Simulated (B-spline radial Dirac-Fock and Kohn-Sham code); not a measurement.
# How the binding energies of Fm⁵⁹⁺ add up

System: fermium as Fm⁵⁹⁺, configuration [Kr] 4d5; nuclear rms radius 5.8852 fm (A = 257).

The computed values come from a radial B-spline solver: Dirac-Fock ΔSCF + Breit + QED. Electron correlation is not included. Energies are counted from the vacuum level.

All terms are in eV, carry their sign (relaxation lowers the binding energy) and add up to the binding energy; ⟨r⟩ is the mean radius of the orbital in the initial state.

| subshell | −ε (Koopmans) | relaxation | Gaunt | retardation | self-energy | vacuum polarisation | binding energy | ⟨r⟩ (bohr) |
| --- | --- | --- | --- | --- | --- | --- | --- | --- |
| 1s | 146379.7 | -74.69 | -718.78 | 70.62 | -483.91 | 137.65 | 145310.6 | 0.012 |
| 2s | 31141.2 | -30.59 | -93.83 | 7.76 | -84.22 | 23.47 | 30963.8 | 0.049 |
| 2p1/2 | 30210.1 | -36.77 | -154.41 | 13.51 | -11.32 | 3.78 | 30024.8 | 0.040 |
| 2p3/2 | 24352.9 | -29.25 | -93.86 | 23.20 | -7.93 | -0.65 | 24244.4 | 0.051 |
| 3s | 10526.4 | -8.31 | -21.12 | 1.92 | -20.28 | 5.71 | 10484.3 | 0.128 |
| 3p1/2 | 10109.3 | -9.54 | -33.43 | 2.45 | -3.32 | 1.03 | 10066.5 | 0.120 |
| 3p3/2 | 8681.1 | -7.28 | -20.29 | 5.18 | -2.32 | -0.20 | 8656.2 | 0.139 |
| 3d3/2 | 8051.1 | -9.71 | -15.06 | 1.47 | 1.11 | -0.23 | ? | 0.119 |
| 3d5/2 | 7777.0 | -8.85 | -10.94 | 1.62 | 0.44 | -0.21 | 7759.0 | 0.125 |
| 4s | 4854.5 | -1.34 | -7.01 | 0.76 | -6.59 | 1.86 | 4842.2 | 0.260 |
| 4p1/2 | 4657.0 | -1.52 | -10.69 | 0.88 | -1.06 | 0.35 | 4644.9 | 0.255 |
| 4p3/2 | 4187.1 | -1.15 | -6.52 | 1.82 | -0.77 | -0.07 | 4180.4 | 0.283 |
| 4d | 3852.8 | -1.26 | -3.87 | 0.66 | 0.20 | -0.07 | 3848.4 | 0.278 |

Problem. Which binding energy belongs in the row of 3d3/2?

Solution. 8028.7 eV, the sum of the terms in that row (to rounding).

For the deepest level, K (1s), the Breit terms make up -0.446 % of the binding energy, QED -0.238 % and orbital relaxation -0.051 %.

Spin-orbit splittings: 2p 5780.4 eV, 3p 1410.3 eV, 3d 269.7 eV, 4p 464.5 eV.

Going to the tabulated ground configuration of the next ion removes an electron from N4,5 (4d), computed at 3848.4 eV. NIST lists 3810 ± 7 eV as the ionisation energy of this species (theoretical), -38.42 eV from the computed value. Where a p, d or f shell is open in either ion the computed value averages over both j values and all terms, while the table refers to the lowest levels; that difference holds spin-orbit splitting (largest in heavy or highly charged ions), term energies where several electrons share open shells, and correlation, and it can reach 10 % or more.
